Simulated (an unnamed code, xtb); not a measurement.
## Ranking isomers of C4H3Cl2N

5 gas-phase structures of C4H3Cl2N, from a drawn sample of its isomers (lower ones may exist). Each was relaxed with GFN2-xTB; where two conformers were screened, the lower at r2SCAN-D4/def2-SVP is listed:

A. `C/C(Cl)=C(\Cl)C#N`, a singlet
B. `C=C(C#N)C(Cl)Cl`, a singlet
C. `N#C/C=C(/Cl)CCl`, a singlet
D. `N#C/C=C\C(Cl)Cl`, a singlet
E. `N#CC/C(Cl)=C/Cl`, a singlet

Task: Make a reasoned guess at their ranking by r2SCAN-D4/def2-SVP single-point energy.

Result: Calculated order at r2SCAN-D4/def2-SVP: A (0.0), C (4.9), E (13.7), D (19.1), B (30.1) kJ/mol. CCSD(T)/def2-SVP + ΔMP2/def2-TZVPP after further relaxation puts C lowest instead.

Energies above the lowest of each column, in kJ/mol; the last columns are at PBE0-D3(BJ)/def2-SVP geometries:

| structure | GFN2-xTB | HF/STO-3G | r2SCAN-D4/def2-SVP | PBE0-D3(BJ)/def2-SVP | CCSD(T)/def2-SVP + ΔMP2/def2-TZVPP |
| --- | --- | --- | --- | --- | --- |
| A | 0.0 | 0.0 | 0.0 | 0.0 | 4.6 |
| C | 22.1 | 2.1 | 4.9 | 2.8 | 0.0 |
| E | 19.2 | 15.1 | 13.7 | 8.8 | 5.9 |
| D | 47.0 | 16.4 | 19.1 | 18.0 | 11.3 |
| B | 55.4 | 23.9 | 30.1 | 27.7 | 18.3 |

CCSD(T)/def2-SVP + ΔMP2/def2-TZVPP puts C lowest; GFN2-xTB picks A, HF/STO-3G picks A, r2SCAN-D4/def2-SVP picks A, PBE0-D3(BJ)/def2-SVP picks A. CCSD(T)/def2-SVP + ΔMP2/def2-TZVPP orders those it was run on as C (0.0), A (4.6), E (5.9), D (11.3), B (18.3) kJ/mol. Less than 1 kcal/mol parts A and E, so the order within that pair means little. Flexible structures stand in one conformer each, not always the lowest. ΔMP2 is the change of the MP2 energy from the smaller to the larger basis.

Over these structures GFN2-xTB departs from r2SCAN-D4/def2-SVP by 9.9 kJ/mol on average once a common shift is removed. The r2SCAN-D4/def2-SVP energy: about 2.1 s on a shared host (unnamed code, xtb 6.7.1).

Hardware used for the timed runs behind this: 2 threads of Intel Xeon at 2.7 GHz. The machines were shared, and the unnamed code was a development build.
